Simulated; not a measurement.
Consider the ligand exchange at the Si–C bond: `F[SiH2]C[SiH3]` + `OC(O)F` → `OC(F)O[SiH2]F` + `C[SiH3]`.

Isolated molecules relaxed with PBE0-D4/def2-TZVP; ΔE leaves out vibrations. CCSD(T)/CBS is the MP2 limit (def2-TZVPP, def2-QZVPP) plus CCSD(T) − MP2 in def2-TZVPP, frozen cores. This one scheme is used for every species. Functionals use def2-TZVPP. B3LYP here is the variant with VWN-RPA as its local correlation; programs differ in this. Each species was taken in one conformer, which may not be the lowest.

Is it downhill or uphill in electronic energy at CCSD(T)/CBS, and by how much? (Best estimate.)

Computed: Downhill: ΔE = -1.03 eV.

What do these levels give: PBE0-D4, B3LYP-D4, ωB97M-V, PBE, PBE0, HF/def2-TZVPP, MP2/def2-TZVPP, SCS-MP2/def2-TZVPP, CCSD/def2-TZVPP, CCSD(T)/def2-TZVPP, SCS-MP2/def2-QZVPP, CCSD/CBS(def2)? (Best estimate.)

The calculation gave: PBE0-D4 -0.96, B3LYP-D4 -1.08, ωB97M-V -1.04, PBE -0.95, PBE0 -0.97, HF/def2-TZVPP -1.20, MP2/def2-TZVPP -1.05, SCS-MP2/def2-TZVPP -1.08, CCSD/def2-TZVPP -1.06, CCSD(T)/def2-TZVPP -1.04, SCS-MP2/def2-QZVPP -1.08, CCSD/CBS(def2) -1.05 eV.

Largest T1 diagnostic among the species: 0.012.

In def2-TZVPP, CCSD(T) changes the Hartree–Fock value by +0.16 eV (the triples alone add +0.02 eV) and MP2 changes it by +0.15 eV.

Wall times of runs on species here (7 to 11 atoms): PBE0-D4/def2-TZVPP single point (4 runs), 0.7 to 2.2 s each; CCSD(T)/def2-TZVPP single point (4 runs), 3.9 s to 2.6 min each. They ran on 2 to 4 threads of various Arm Neoverse and Intel Xeon processors. The hosts were shared, so the times are rough. The program was a development build.
